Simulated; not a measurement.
Input:
A basis named .json is the Basis Set Exchange file of that set.

Input:
```yaml
crystal:
  periodic: [false, false, false]
  atoms:
    - {symbol: B, position_ang: [-0.02703457, -0.07509924, 0.56928949]}
    - {symbol: F, position_ang: [1.16465345, -0.50045187, 0.21108337]}
    - {symbol: C, position_ang: [-1.06947433, 0.48527479, -0.44364211]}
    - {symbol: H, position_ang: [-2.09689543, 0.38650503, -0.09670412]}
    - {symbol: H, position_ang: [-0.96345684, 0.02310764, -1.43067193]}
    - {symbol: H, position_ang: [-0.86951002, 1.55830167, -0.55696903]}
basis:
  gaussian:
    orbitals: def2-QZVPP.json
hamiltonian:
  xc: {name: PBE0}
magnetization: {spin_polarized: true, initial_magnetization: 1}
```

**Question.** What final total energy does it print?

**Answer.** -164.48419 Eh (PBE0/def2-QZVPP). The basis has 261 functions.
